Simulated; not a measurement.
Values are calculated unless marked as measured or tabulated.
Species: Rn LIII. Configuration: [Ar] 3d10 4s2 4p4 (the NIST ground configuration).

Code: a radial shooting solver on a logarithmic mesh with Libxc functionals. Model: scalar-relativistic Kohn-Sham, PBEsol, spin-polarised, spherical densities, finite nucleus; open shells are filled with parallel spins first (spin-orbit coupling, left out, can overturn this in heavy ions); Fermi nuclear charge, rms radius 5.6915 fm.

Energy parts (eV):
| part | energy |
|---|---|
| total | -585100.59 |
| kinetic | 678053.47 |
| electron-nucleus | -1362629.62 |
| Hartree | 107665.84 |
| exchange-correlation | -8190.28 |

Orbitals (lengths in bohr, moments of r in powers of bohr; <r^-3> diverges for s and p1/2):
orbital,occ.,eigenvalue (eV),<1/r>,<r^-3>
1s up,1,-101363.1,109.2,-
1s down,1,-101360.4,109.2,-
2s up,1,-20763.32,25.73,-
2s down,1,-20761.78,25.73,-
2p up,3,-18048.49,22.21,35930
2p down,3,-18046.24,22.20,35920
3s up,1,-7098.733,9.678,-
3s down,1,-7096.462,9.679,-
3p up,3,-6324.605,8.677,8827
3p down,3,-6322.035,8.678,8828
3d up,5,-5609.058,8.109,1043
3d down,5,-5606.669,8.111,1044
4s up,1,-3407.409,4.716,-
4s down,1,-3396.573,4.719,-
4p up,3,-3117.348,4.331,3026
4p down,1,-3106.510,4.331,3028
4d up,0,-2833.234,4.060,353.5
4d down,0,-2822.988,4.062,354.2
5s up,0,-1993.004,2.777,-
5s down,0,-1988.350,2.772,-

The highest occupied level is 4p down at -3106.5 eV. The spin density at the nucleus is -70.75 e/bohr^3 (1s -62.83, 2s 15.78, 3s 5.23, 4s -28.93). The density falls to 0.001 e/bohr^3 at r = 0.84 bohr. The electron density at the nucleus is 4.095e+06 e/bohr^3 (large components only). Summed over all electrons, <r^2> = 1.257 bohr^2, which gives a Langevin (diamagnetic) susceptibility term of -0.996 x 10^-6 cm^3/mol. Spin moment in Bohr magnetons: 2. For comparison, the ionisation energy in NIST's Atomic Spectra Database is 3082 eV (theoretical). In exact Kohn-Sham theory the highest level is minus the ionisation energy, but local and semilocal functionals leave it too shallow, through self-interaction and a potential that decays too fast; potentials with the right tail come closer.

Time and hardware: the calculation behind this took 0.16 s of wall time on one thread (processor not recorded).
